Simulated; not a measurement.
The cluster Ge₃C₄, relaxed as a singlet with RKS PBE0-D4/def2-SVP, starting from the GFN2-xTB geometry. Force threshold 0.02 eV/Å.

The restricted singlet is unstable towards broken spin symmetry in Hartree–Fock (as tested in another run); at PBE0-D4/def2-SVP this wasn't settled. Another isomer (singlet) lies 0.58 eV lower at PBE0-D4/def2-TZVP; other spin states weren't run for this one.

Start:

```xyz
7

Ge    1.412    0.738    1.909
Ge    2.411   -0.025   -0.468
Ge   -2.303   -0.486   -0.824
C     0.749   -0.634   -1.152
C    -0.448   -0.661   -1.458
C    -1.437    0.410    0.699
C    -0.383    0.658    1.294
```

| step | energy (eV) | largest force component (eV/Å) | SCF passes |
| --- | --- | --- | --- |
| 1 | -173645.8704 | 0.970 | 25 |
| 2 | -173645.9367 | 0.752 | 32 |
| 3 | -173646.0168 | 0.530 | 27 |
| 4 | -173646.0801 | 0.495 | 30 |
| 5 | -173646.1173 | 0.455 | 25 |
| 6 | -173646.1492 | 0.315 | 27 |
| 7 | -173646.1731 | 0.240 | 25 |
| 8 | -173646.2085 | 0.623 | 29 |
| 9 | -173646.2370 | 0.638 | 25 |
| 10 | -173646.3362 | 0.612 | 29 |
| 11 | -173646.4444 | 0.648 | 29 |
| 12 | -173646.5890 | 0.881 | 28 |
| 13 | -173646.7331 | 0.574 | 28 |
| 14 | -173646.7763 | 0.361 | 29 |
| 15 (rejected) | -173646.7377 | 1.800 | 30 |
| 16 | -173646.8285 | 0.161 | 23 |
| 17 | -173646.8356 | 0.175 | 22 |
| 18 | -173646.8363 | 0.047 | 26 |
| 19 | -173646.8365 | 0.008 | 19 |

Force components are those of the run's own axes.

End:

Cartesian coordinates in Å:
```
Ge 1.5489 0.9579 2.1186
Ge 1.5254 -0.0487 -0.0492
Ge -2.2558 -0.3520 -0.8400
C 0.8549 -0.7785 -1.6382
C -0.3974 -0.6541 -1.4195
C -1.1509 0.2862 0.5688
C -0.1251 0.5892 1.2595
```

Bonds formed: Ge2–C7 (atoms count from 1).

No frequencies were taken in this run, so the end may be a saddle point.

Run time 67 s (4 threads of Arm Neoverse V2 on a shared host).
